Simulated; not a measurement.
Reactions of CH$_{6}$OS$_{2}$Si (`SCO[SiH2]S`).

Computed with an electronic-structure code on PBE0-D4/def2-TZVP structures; ΔE is electronic, products minus reactants. CCSD(T)/CBS adds triple-zeta CCSD(T) − MP2 to the extrapolated MP2 energy (def2 sets, frozen cores). This one scheme is used for every species. DFT in def2-TZVPP. B3LYP here is the variant with VWN-RPA as its local correlation; programs differ in this. One conformer a species, not always the lowest. Close contacts that the SMILES don't draw, and that count in the energies: S···B 2.35 Å in `CB(C)CS`.

```tsv
reaction	CCSD(T)/CBS(def2) (kJ/mol)
`SCO[SiH2]S` + `NCS` → `NC(S)CS` + `O[SiH2]S`	?
`SCO[SiH2]S` + `BNC` → `BN(C)[SiH2]S` + `OCS`	70
`SCO[SiH2]S` + `[OH][AlH2]` → `[AlH2][O][SiH2]S` + `OCS`	-14
`SCO[SiH2]S` + `CBC` → `CB(C)CS` + `O[SiH2]S`	-102
```

(1) Fill in the missing values. (Best estimate.)

Largest T1 diagnostic: 0.012, for `BN(C)[SiH2]S`.

Results:

(1) The program gave: `SCO[SiH2]S` + `NCS` → `NC(S)CS` + `O[SiH2]S`: -60.9 kJ/mol.

Wall times of runs on species here: PBE0-D4/def2-TZVP vibrational analysis (8 runs), 22 s to 3.7 min each. They ran on 2 to 4 threads of various AMD EPYC, Arm Neoverse and Intel Xeon processors (where recorded). Some shared hosts; development build.
